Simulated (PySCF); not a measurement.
**Electron correlation in Co (cobalt, neutral)**

[Ar] 3d8 4s1, high-spin 4F determinant (an excited configuration). Calculation: PySCF 2.14, in cc-pVQZ-DK (8s7p5d3f2g1h, 104 functions); the spin-free X2C one-electron Hamiltonian (Gaussian nucleus). Frozen: [Ar]; 9 electrons correlated.

| level | correlation energy (mhartree) |
| --- | --- |
| CCSD | -312.89 |
| (T) | -15.61 |
| CCSD(T) | -328.50 |

Diagnostics: T1 = 0.025, D1 = 0.0698, largest double amplitude 0.025.

Cost of the coupled-cluster step: 95 s of wall time on 1 thread of Neoverse-N1 (shared host), for 9 correlated electrons.

Iterations:

```
CC2 = 0
CCSD nocc = (np.int64(6), np.int64(3)), nmo = (95, 95)
frozen orbitals [[0, 1, 2, 3, 4, 5, 6, 7, 8], [0, 1, 2, 3, 4, 5, 6, 7, 8]]
max_cycle = 100
direct = 0
conv_tol = 1e-08
conv_tol_normt = 1e-06
diis_space = 8
diis_start_cycle = 0
Init t2, MP2 energy = -0.33885650577924
Init E_corr(UCCSD) = -0.338856505782129
cycle = 1  E_corr(UCCSD) = -0.298823001541729  dE = 0.0400335042  norm(t1,t2) = 0.110366
cycle = 2  E_corr(UCCSD) = -0.315134028988049  dE = -0.0163110274  norm(t1,t2) = 0.0551982
cycle = 3  E_corr(UCCSD) = -0.311957018702985  dE = 0.00317701029  norm(t1,t2) = 0.0405407
cycle = 4  E_corr(UCCSD) = -0.312188221481691  dE = -0.000231202779  norm(t1,t2) = 0.0101501
cycle = 5  E_corr(UCCSD) = -0.312794797399764  dE = -0.000606575918  norm(t1,t2) = 0.00370609
cycle = 6  E_corr(UCCSD) = -0.312922688629739  dE = -0.00012789123  norm(t1,t2) = 0.00124796
cycle = 7  E_corr(UCCSD) = -0.312879383485501  dE = 4.33051442e-05  norm(t1,t2) = 0.000680352
cycle = 8  E_corr(UCCSD) = -0.31287300774238  dE = 6.37574312e-06  norm(t1,t2) = 0.000289669
cycle = 9  E_corr(UCCSD) = -0.312889526387127  dE = -1.65186447e-05  norm(t1,t2) = 0.000137695
cycle = 10  E_corr(UCCSD) = -0.31289006215789  dE = -5.35770763e-07  norm(t1,t2) = 5.7389e-05
cycle = 11  E_corr(UCCSD) = -0.312888721274023  dE = 1.34088387e-06  norm(t1,t2) = 2.44666e-05
cycle = 12  E_corr(UCCSD) = -0.312889287265233  dE = -5.6599121e-07  norm(t1,t2) = 9.21533e-06
cycle = 13  E_corr(UCCSD) = -0.312889100495623  dE = 1.8676961e-07  norm(t1,t2) = 2.99252e-06
cycle = 14  E_corr(UCCSD) = -0.312889102439233  dE = -1.94360994e-09  norm(t1,t2) = 1.45206e-06
cycle = 15  E_corr(UCCSD) = -0.312889134275938  dE = -3.18367054e-08  norm(t1,t2) = 6.5542e-07
cycle = 16  E_corr(UCCSD) = -0.312889108511333  dE = 2.57646054e-08  norm(t1,t2) = 1.72749e-07
cycle = 17  E_corr(UCCSD) = -0.31288910756678  dE = 9.44552658e-10  norm(t1,t2) = 9.0668e-08
UCCSD converged
E(UCCSD) = -1392.125520712473  E_corr = -0.3128891075667801
UCCSD(T) correction = -0.0156055235829601
```
